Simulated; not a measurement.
Trial structure: SiCl(OH)3, start shape: tetrahedral.

```xyz
8

Si    -0.1635     0.0000     0.3014
Cl    -0.1635     0.0000     2.4086
O      1.4873     0.0000    -0.2822
H      2.1669     0.0000     0.4100
O     -0.9890     1.4297    -0.2822
H     -0.6746     1.7644    -1.1367
O     -0.9890    -1.4297    -0.2822
H     -0.6746    -1.7644    -1.1367
```
Charge 0, spin multiplicity 1.

Calculation: PBE0/def2-TZVP, restricted.

After 18 energy evaluations the energy has fallen by 81.1 kJ/mol and the intended bonds are there, in a shape that is tetrahedral. The end point (Cs): first-order saddle, 100i cm⁻¹. The lowest imaginary mode moves mainly H6, H8. The symmetry of the start probably held the run here.
Followed downhill from there, the structure relaxes by a further 4.63 kJ/mol and now the bonds are those of the previous point, in a shape that is tetrahedral (now against before: another conformation, H–O–Si–O torsions 65/174° against 52/121/122/174/175°). The end point (C3): minimum.

Final distances Si1–Cl2 2.060 Å, Si1–O3 1.620 Å, Si1–O5 1.620 Å, Si1–O7 1.620 Å; angles at Si1 109, 109, 109, 110, 110, 110°.

Bonds are judged by distance (1.2 times the sum of covalent radii, 1.32 for bridging hydrogen, 1.5 where pieces are held stiffly; atoms across a flat four-ring of two O, N, S or halogen bridges, and doubly bridged s-block atoms, are not joined).
